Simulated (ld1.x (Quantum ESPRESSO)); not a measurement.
## Configuration tests for oxygen (O) (ultrasoft)

ld1.x (Quantum ESPRESSO) 7.5 input, shortened:

```
&input
   title='O', zed=8., rel=1, dft='PBE', iswitch=3,
   config='[He] 2s2 2p4 3d-2'
 /
 &inputp
   pseudotype=3, tm=.true., lloc=-1, rcloc=1.35,
   nlcc=.true., new_core_ps=.true., rcore=0.40,
   which_augfun='PSQ', rmatch_augfun=0.35
 /
6
2S  1  0   2.00   0.00  0.50  0.70  0.0
2S  1  0   0.00   0.85  0.50  0.70  0.0
2P  2  1   4.00   0.00  2.10  2.35  0.0
2P  2  1   0.00   1.55  2.10  2.35  0.0
3D  3  2  -2.00  -0.15  1.40  1.80  0.0
3D  3  2  -2.00   1.65  1.40  1.80  0.0
 &test
   configts(1)='2s2 2p4'
 /
```

Energies are relative to the spin-unpolarised reference configuration 2s2 2p4; without spin polarisation the order of configurations can differ from experiment.

```json
{"valence configuration": "2s2 2p3", "charge": "+1", "ΔE all-electron (eV)": "16.431", "error AE − PS (meV)": "-6.7"}
{"valence configuration": "2s2 2p2", "charge": "+2", "ΔE all-electron (eV)": "50.017", "error AE − PS (meV)": "-48"}
{"valence configuration": "2s2 2p1", "charge": "+3", "ΔE all-electron (eV)": "103.886", "error AE − PS (meV)": "-99"}
{"valence configuration": "2s2 2p3.5", "charge": "+0.5", "ΔE all-electron (eV)": "6.286", "error AE − PS (meV)": "-1.0"}
{"valence configuration": "2s2 2p4.3", "charge": "-0.3", "ΔE all-electron (eV)": "-2.123", "error AE − PS (meV)": "+0.2"}
{"valence configuration": "2s2 2p0", "charge": "+4", "ΔE all-electron (eV)": "180.791", "error AE − PS (meV)": "+79"}
{"valence configuration": "2s1 2p4", "charge": "+1", "ΔE all-electron (eV)": "31.659", "error AE − PS (meV)": "+10"}
```

Levels in the configuration 2s2 2p0:

```tsv
level	all-electron (eV)	pseudo (eV)
2s	-102.724	-102.781
```

The run behind this took 0.88 s (wall time) on one thread (processor not recorded).
